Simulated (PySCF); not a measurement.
**How exact exchange moves a shielding**

Molecule: SMILES CB(SB)P, CH7B2PS.

Structure with atom numbers: `[BH2:1][S:2][B:3]([CH3:4])[PH2:5]`. Hydrogens are named by the atom that carries them.

GIAO shieldings (ppm, equivalent atoms averaged) in PySCF 2.14.0 with density-fitted response routines on the PBE0-D3(BJ)/def2-SVP geometry, basis pcSseg-2, gas phase, non-relativistic:

| functional | exact exchange (%) | σ(B3) | σ(B1) | σ(S2) | σ(C4) |
| --- | --- | --- | --- | --- | --- |
| BLYP | 0 | -4.6 | 16.5 | 241.9 | 156.4 |
| BP86 | 0 | 0.6 | 19.6 | 256.4 | 159.7 |
| PBE | 0 | -0.8 | 18.0 | 255.6 | 159.7 |
| B3LYP | 20 | 0.0 | 20.6 | 278.7 | 161.2 |
| mPW1PW91 | 25 | 5.0 | 23.9 | 303.1 | 164.9 |
| BHandHLYP | 50 | 7.6 | 27.7 | 330.7 | 167.3 |
| HF | 100 | 23.6 | 42.8 | 418.4 | 176.0 |

Q: Fit each shielding as a line in the percentage of exact exchange.

A: σ(B3) = -2.4 + 0.25 x (rms 2.1 ppm); σ(B1) = 17.4 + 0.24 x (rms 1.4 ppm); σ(S2) = 251.5 + 1.66 x (rms 6.4 ppm); σ(C4) = 158.7 + 0.17 x (rms 1.3 ppm). The functionals also differ in their semilocal parts, which the line can't hold; Hartree–Fock has no correlation at all.

Q: What does the line predict for PBE0 (25 %), and what does the run give?

A: σ(B3): 3.9 predicted, 4.9 computed; σ(B1): 23.4 predicted, 23.5 computed; σ(S2): 293.0 predicted, 302.9 computed; σ(C4): 162.9 predicted, 165.4 computed ppm.

Cost: 8 timed runs behind this (inputs of 12 atoms) took 15 to 34 s of wall time each (median 28 s), on one thread of Intel Xeon 6975P-C. Among them: HF/pcSseg-2 NMR shielding, 15 s; mPW1PW91/pcSseg-2 NMR shielding, 26 s; BHandHLYP/pcSseg-2 NMR shielding, 27 s; B3LYP/pcSseg-2 NMR shielding, 28 s; PBE/pcSseg-2 NMR shielding, 34 s; BLYP/pcSseg-2 NMR shielding, 34 s. Each time covers all that its run computed. The hosts were shared with other jobs.
